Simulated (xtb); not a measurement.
xtb input:

```bash
xtb mol.xyz --gfn 2 --sp --chrg 1 --uhf 0
```
mol.xyz:
```
6

Mo     0.00249609     0.01135864    -0.05004993
H      0.71690290     1.37100486    -0.71798666
H     -0.80024240     0.24085588     1.36769233
H      0.77506811    -0.64729246     1.24469420
H     -1.63468982    -0.02373809     0.20038558
H      0.83812564    -1.41789303     0.00731147
```

**Question.** Which total energy does the run end on?

**Answer.** -4.13149 Eh (GFN2-xTB).

The spin state was set by rule; other spins were not relaxed.
